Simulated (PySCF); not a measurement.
Isomers of C3H7NSi2, mass 113.012 u with the commonest isotopes. Method used: PBE0/pcSseg-1 in PySCF (dipole) on a GFN2-xTB geometry, gas phase. One conformer each, none proved a minimum here; rigid rotors.

Question: Order these by out-of-plane moment Σ m c² = (Ia + Ib − Ic)/2, largest first.
A. `N#CC1[SiH2]C[SiH2]1`
B. `[CH2:1]=[CH:2][SiH2:3][SiH2:4][C:5]#[N:6]` with C1–C2–Si3–Si4 -11°, C2–Si3–Si4–C5 54°
C. `[SiH3]/C(C#N)=C\[SiH3]`

Answer: B (25.22 u·Å²), A (21.98 u·Å²), C (5.85 u·Å²).

Question: Order these by rotational constant C, largest first.
A. `N#C/C([SiH3])=C/[SiH3]`
B. `N#CC1[SiH2]C[SiH2]1`
C. `[CH2:1]=[CH:2][SiH2:3][SiH2:4][C:5]#[N:6]` with C1–C2–Si3–Si4 -11°, C2–Si3–Si4–C5 54°

Answer: B (1385 MHz), C (1138 MHz), A (1010 MHz).

Question: Order these by rotational constant B, largest first.
A. `[CH2:1]=[CH:2][SiH2:3][SiH2:4][C:5]#[N:6]` with C1–C2–Si3–Si4 -11°, C2–Si3–Si4–C5 54°
B. `N#CC1[SiH2]C[SiH2]1`
C. `N#C/C([SiH3])=C/[SiH3]`

Answer: B (1961 MHz), A (1573 MHz), C (1415 MHz).

```csv
SMILES,point group,Ia (u·Å²),Ib (u·Å²),Ic (u·Å²),κ,μa (D),μb (D),μc (D)
N#CC1[SiH2]C[SiH2]1,Cs,151.04,257.70,364.78,-0.41,4.69,0.00,1.28
N#C/C([SiH3])=C/[SiH3],–,155.17,357.13,500.61,-0.64,3.68,1.42,0.00
C=C[SiH2][SiH2]C#N,C1,173.40,321.21,444.17,-0.51,2.79,2.04,1.10
```

Run times: 3 timed runs behind this (PBE0/pcSseg-1 NMR shielding; inputs of 13 atoms) needed 12 to 37 s of wall time each, on one thread of Arm Neoverse N1 or Arm Neoverse V2 (where recorded). Some hosts were shared with other jobs.
